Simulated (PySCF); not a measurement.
**Electron correlation in In (indium, neutral)**

[Kr] 4d10 5s1 5p2, high-spin 4P determinant (an excited configuration). Computed with PySCF 2.14 in ANO-RCC-VTZP (7s6p4d2f1g, 68 functions), with scalar relativity by spin-free X2C-1e. Frozen: [Kr] 4d10; 3 electrons correlated.

```
  level  correlation energy (mhartree)
   CCSD                          -9.19
    (T)                          -0.04
CCSD(T)                          -9.23
```

Diagnostics: T1 = 0.0027, D1 = 0.0060, largest double amplitude 0.060.

Cost of the coupled-cluster step: about 1.9 core-seconds, for 3 correlated electrons.
